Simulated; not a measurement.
C3H8Si, SMILES `CCC=[SiH2]` (C–C–C–Si torsion 118°) (charge 0, multiplicity 1).

Cartesian coordinates (Å):
SMILES: CCC=[SiH2]
```xyz
12

C     -1.6740    -0.0585     0.2283
C     -0.5591    -0.1635    -0.8073
C      0.7702    -0.4683    -0.1930
Si     2.1761     0.4982    -0.2423
H     -2.6389     0.1305    -0.2492
H     -1.7584    -0.9828     0.8059
H     -1.4717     0.7531     0.9307
H     -0.5089     0.7648    -1.3854
H     -0.8162    -0.9546    -1.5238
H      0.8271    -1.4009     0.3671
H      3.4330     0.0940     0.4215
H      2.2207     1.7880    -0.9661
```
Charge 0, multiplicity 1.

Frozen-core energies in 6-31g from the program at a geometry from PBE0-D3(BJ)/def2-TZVP; the HF reference has <S^2> = 0.00 (restricted, and unstable towards unrestricted orbitals) and the T1 diagnostic is 0.008.

```tsv
level	energy (Ha)
HF	-407.02105
MP2	-407.35880
CCSD	-407.40981
CCSD(T)	-407.42014
```

Estimate the energies of CCSDT and CCSDT(Q), and give each level's difference from CCSDT(Q).


```json
[
 {"level": "MP2", "energy (Ha)": "-407.35880", "difference from CCSDT(Q) (mHa)": "62.88"},
 {"level": "CCSD", "energy (Ha)": "-407.40981", "difference from CCSDT(Q) (mHa)": "11.87"},
 {"level": "CCSD(T)", "energy (Ha)": "-407.42014", "difference from CCSDT(Q) (mHa)": "1.54"},
 {"level": "CCSDT", "energy (Ha)": "-407.42088", "difference from CCSDT(Q) (mHa)": "0.80"},
 {"level": "CCSDT(Q)", "energy (Ha)": "-407.42168", "difference from CCSDT(Q) (mHa)": "0.00"}
]
```
